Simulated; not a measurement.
An input meant for N-butyl-N-methylpyrrolidinium chloride, `CCCC[N+]1(C)CCCC1.[Cl-]` (charge 0, singlet).

```yaml
crystal:
  periodic: [false, false, false]
  atoms:
    - {symbol: C, position_ang: [4.204631, 0.493783, 0.029871]}
    - {symbol: C, position_ang: [2.996995, -0.432526, 0.087965]}
    - {symbol: C, position_ang: [1.667578, 0.324729, 0.059302]}
    - {symbol: C, position_ang: [0.513577, -0.649513, 0.187013]}
    - {symbol: N, position_ang: [-0.861231, -0.040611, 0.035630]}
    - {symbol: C, position_ang: [-1.061218, 1.052083, 1.045188]}
    - {symbol: C, position_ang: [-1.906060, -1.120333, 0.258812]}
    - {symbol: C, position_ang: [-3.180101, -0.543827, -0.346962]}
    - {symbol: C, position_ang: [-2.703954, 0.455027, -1.436606]}
    - {symbol: C, position_ang: [-1.172998, 0.441822, -1.352508]}
    - {symbol: H, position_ang: [4.198017, 1.105961, -0.887974]}
    - {symbol: H, position_ang: [5.147552, -0.074548, 0.044788]}
    - {symbol: H, position_ang: [4.218233, 1.183791, 0.889644]}
    - {symbol: H, position_ang: [3.030202, -1.146763, -0.755844]}
    - {symbol: H, position_ang: [3.033093, -1.043680, 1.007349]}
    - {symbol: H, position_ang: [1.605972, 0.921674, -0.871843]}
    - {symbol: H, position_ang: [1.653625, 1.034214, 0.904154]}
    - {symbol: H, position_ang: [0.483191, -1.110726, 1.204054]}
    - {symbol: H, position_ang: [0.572695, -1.436054, -0.583893]}
    - {symbol: H, position_ang: [-0.864972, 0.584104, 2.039328]}
    - {symbol: H, position_ang: [-2.095869, 1.408979, 0.975881]}
    - {symbol: H, position_ang: [-0.371452, 1.872467, 0.814002]}
    - {symbol: H, position_ang: [-1.547965, -1.994665, -0.306702]}
    - {symbol: H, position_ang: [-1.878531, -1.361832, 1.345406]}
    - {symbol: H, position_ang: [-3.788724, -0.035277, 0.415994]}
    - {symbol: H, position_ang: [-3.804298, -1.348397, -0.761101]}
    - {symbol: H, position_ang: [-3.028149, 0.164424, -2.446663]}
    - {symbol: H, position_ang: [-3.102509, 1.464591, -1.255309]}
    - {symbol: H, position_ang: [-0.694348, 1.415870, -1.522322]}
    - {symbol: H, position_ang: [-0.732697, -0.293928, -2.043208]}
    - {symbol: Cl, position_ang: [-0.530285, -1.290850, 3.226534]}
basis:
  gaussian: {orbitals: def2-SVPD}
hamiltonian: {xc: {name: HF}}
correlation: {method: mp2, frozen_orbitals: {C: 9}}
scf: {omitted_lower_state_checks: [starts]}
output: {forces: true}
```

```sh
$ dft run in.yaml --threads 4 --pin off --events-out ev --progress --plain --max-ram 6963MiB
```

(1) Predict how the program answers.

Answers

(1) The program refused the input. Frozen orbitals are typed for one element alone, and the program wants a count for each (the count typed has to fit that element's core, too).
```
Functional definition: HF
Error: "frozen_orbitals" has no count for N
```

Cost: the run behind this (31 atoms in its input) lasted 0.05 s of wall time on 4 threads of Intel Xeon 6975P-C. The host was shared with other jobs. The program was a development build.
